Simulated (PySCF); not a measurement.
Someone meant to run SVWN5/3-21G (PySCF) on O4Ru (SMILES [O]=[Ru](=[O])(=[O])=[O]), singlet, at a GFN2-xTB geometry (such geometries of metal compounds can be far from the true shape) (all electrons, no relativity).

PySCF was given this input:
```python
from pyscf import gto, scf, dft

mol = gto.M(
    atom='''
Ru   -0.00000000    0.00000000   -0.00000000
O     1.11719637    0.66144806   -0.94159510
O     0.71248096   -0.83185432    1.17159373
O    -0.91933211   -0.98382505
O    -0.91034522    1.15423131    0.64129888
''',
    basis='3-21g',
    verbose=4,
)

mf = dft.RKS(mol)
mf.xc = 'lda,vwn'
mf.kernel()
```

The log (banner, timings and long lists left out):

```
Traceback (most recent call last):
  File "input.py", line 3, in <module>
  File "site-packages/pyscf/gto/mole.py", line 119, in M
  File "site-packages/pyscf/gto/mole.py", line 2558, in build
  File "site-packages/pyscf/gto/mole.py", line 394, in format_atom
  File "site-packages/pyscf/gto/mole.py", line 394, in <listcomp>
  File "site-packages/pyscf/gto/mole.py", line 372, in str2atm
ValueError: Coordinates error in O    -0.91933211   -0.98382505
```

Why isn't this the intended calculation, and what should change?

The z coordinate of atom 4 was lost. The program stops before any SCF cycle: `ValueError: Coordinates error in O    -0.91933211   -0.98382505`. Mend: give three coordinates.
```diff
-O    -0.91933211   -0.98382505
+O    -0.91933211   -0.98382505   -0.87129751
```
The mended run converges to -4715.36462 Eh.
